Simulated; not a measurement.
Program: an electronic-structure code.

input.yaml

```yaml
crystal:
  lattice:
    - [12.15, 0.0, 0.0]
    - [0.0, 5.727565, 0.0]
    - [0.0, 0.0, 14.863782]
  atoms:
    - { symbol: Al, position: [0.0, 0.0, 0.0672776] }
    - { symbol: Al, position: [0.3333333, 0.0, 0.0672776] }
    - { symbol: Al, position: [0.6666667, 0.0, 0.0672776] }
    - { symbol: Al, position: [0.0, 0.5, 0.0672776] }
    - { symbol: Al, position: [0.3333333, 0.5, 0.0672776] }
    - { symbol: Al, position: [0.6666667, 0.5, 0.0672776] }
    - { symbol: Al, position: [0.16658493, 0.25000733, 0.16198007] }
    - { symbol: Al, position: [0.49697184, 0.24997251, 0.16021434] }
    - { symbol: Al, position: [0.83650117, 0.25002988, 0.1595488] }
    - { symbol: Al, position: [0.16657351, 0.75000467, 0.16127247] }
    - { symbol: Al, position: [0.49815037, 0.74994591, 0.15683914] }
    - { symbol: Al, position: [0.83522375, 0.75000443, 0.15638298] }
    - { symbol: Al, position: [-0.00372571, -0.00205537, 0.25718625] }
    - { symbol: Al, position: [0.33663255, -0.00194895, 0.25714303] }
    - { symbol: Al, position: [0.66716896, 0.01478669, 0.25637651] }
    - { symbol: Al, position: [-0.00369885, 0.50194928, 0.25720109] }
    - { symbol: Al, position: [0.3365992, 0.50198805, 0.25713664] }
    - { symbol: Al, position: [0.66720905, 0.48540976, 0.25640129] }
    - { symbol: H, position: [0.6670796, 0.75017167, 0.32297389] }
basis:
  ecutwfc: 420.0
kpoints:
  mp_grid: { grid: [2, 3, 1] }
hamiltonian:
  xc: pbe
  pseudopotentials: { kind: paw, paw: { folder: soft_1 } }
scf:
  occupations: { method: gaussian, width: 0.05 }
  lower_state_search: "off"
  max_iter: 53
neb:
  images: 3
  f_tol: 0.05
  max_iterations: 8
  order_check: false
  constraints: [{ sites: [0, 1, 2, 3, 4, 5] }]
  final_atoms:
    - { symbol: Al, position: [0.0, 0.0, 0.0672776] }
    - { symbol: Al, position: [0.3333333, 0.0, 0.0672776] }
    - { symbol: Al, position: [0.6666667, 0.0, 0.0672776] }
    - { symbol: Al, position: [0.0, 0.5, 0.0672776] }
    - { symbol: Al, position: [0.3333333, 0.5, 0.0672776] }
    - { symbol: Al, position: [0.6666667, 0.5, 0.0672776] }
    - { symbol: Al, position: [0.16657351, 0.25000466, 0.16127247] }
    - { symbol: Al, position: [0.49815037, 0.2499459, 0.15683914] }
    - { symbol: Al, position: [0.83522375, 0.25000442, 0.15638298] }
    - { symbol: Al, position: [0.16658493, 0.75000732, 0.16198007] }
    - { symbol: Al, position: [0.49697184, 0.7499725, 0.16021434] }
    - { symbol: Al, position: [0.83650117, 0.75002987, 0.1595488] }
    - { symbol: Al, position: [-0.00369885, 0.00194927, 0.25720109] }
    - { symbol: Al, position: [0.3365992, 0.00198804, 0.25713664] }
    - { symbol: Al, position: [0.66720905, -0.01459025, 0.25640129] }
    - { symbol: Al, position: [-0.00372571, 0.49794462, 0.25718625] }
    - { symbol: Al, position: [0.33663255, 0.49805104, 0.25714303] }
    - { symbol: Al, position: [0.66716896, 0.51478668, 0.25637651] }
    - { symbol: H, position: [0.6670796, 1.25017166, 0.32297389] }
  spring: -5.0
```

Command:

```bash
$ dft run input.yaml --threads 1 --pin off --max-ram 3072MiB --backend cpu --events-out ev --progress --plain --runs-dir out
```

**Question.** What does the program answer?

**Answer.** The input was rejected before any iteration.

```
Error: invalid value for `neb.spring`: must be finite and > 0; got -5 eV/Å²
```

The PBE path search behind this (19 atoms in its input) lasted 0.03 s of wall time on one thread of Arm Neoverse V1. The host was shared with other jobs. The program was a development build.
